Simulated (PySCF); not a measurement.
C3H8ClOSi2 (doublet state).
Cartesian coordinates in Å at the GFN2-xTB level; atoms count from 1:
```xyz
15
C3H8ClOSi2 angstrom
C     -1.696   -0.442    0.062
C     -0.596    0.165   -0.809
C      0.679   -0.692   -0.743
Si     1.708   -0.104    0.751
Cl     3.681   -0.067    0.394
O      1.153    1.421    0.847
Si    -0.131    1.901   -0.092
H     -1.369   -0.516    1.098
H     -2.598    0.166    0.027
H     -1.948   -1.444   -0.284
H     -0.963    0.199   -1.838
H      0.418   -1.750   -0.706
H      1.261   -0.549   -1.657
H      1.438   -0.749    2.026
H     -1.042    2.470    0.902
```

The hyperfine couplings belong to this conformer and change with its torsions.

The species is `[SiH]1[C@@H](C[Si@H](O1)Cl)C` [radical].

Method: UKS B3LYP, pcH-1 on C Cl H O Si, non-relativistic, mean-field spin-orbit, GIAO (PySCF 2.14.0). Geometry: GFN2-xTB, one conformer, isolated molecule. Couplings are sensitive to structure, and on GFN2-xTB geometries they can be far from those on DFT ones, by a factor of two or more for some ions and for spin on atoms past the first row. The SCF solution wasn't tested for stability.

What are g_iso and the isotropic 29Si coupling of Si7?

g_iso = 2.00236 and a = -557.27 MHz, or -19.884 mT (Mulliken spin population +0.82). 29Si makes up about 4.7 % of the natural element, so this concerns labelled samples or satellites.

Take this nucleus alone (I = 1/2, g_N = -1.1106) with S = 1/2. Where do its 2 lines fall at 33.886 GHz to first order, to second order and exactly?

B0 = hν/(g μB) = 1209.109 mT and a/B0 = -0.0164. B(1) = B0 − a·mI, B(2) = B(1) − a²[I(I+1) − mI²]/(2B0); the exact values solve the Breit–Rabi equation, nuclear Zeeman term included.

| mI | first order (mT) | second order (mT) | exact (mT) | exact − first order |
| --- | --- | --- | --- | --- |
| −1/2 | 1199.167 | 1199.085 | 1199.085 | -0.082 |
| +1/2 | 1219.051 | 1218.970 | 1218.970 | -0.081 |

What g and a would be read from the two outer exact lines by first-order rules?

Their midpoint, 1209.027 mT, gives an apparent g of 2.00250 (true 2.00236), and their distance over 2I an apparent |a| of 19.886 mT (true 19.884).

Give the zero-field levels of this pair of spins.

F = I ± 1/2 = 1 and 0, at a·I/2 = -139.3 MHz and −a(I+1)/2 = +418.0 MHz, that is |a|(I + 1/2) = 557.3 MHz apart; F = 1 lies lower.

Other couplings of abundant isotopes, left aside here: 1 × 1H 148 MHz, 3 × 1H 11 MHz, 1 × 1H 8 MHz, 1 × 1H 4 MHz, 1 × 1H 3 MHz.

Class means assume fast exchange of nuclei equivalent by connectivity; if that motion is slow, each nucleus keeps its own coupling. The three 1H nuclei of mean +11.0 MHz run from 1.9 to 27.8 MHz in the frozen geometry.

Run time: the PySCF run behind this (15 atoms in its input) took 1.9 min (wall time) on one thread of Arm Neoverse V1, with a peak memory of 0.97 GiB. The host was shared with other jobs.
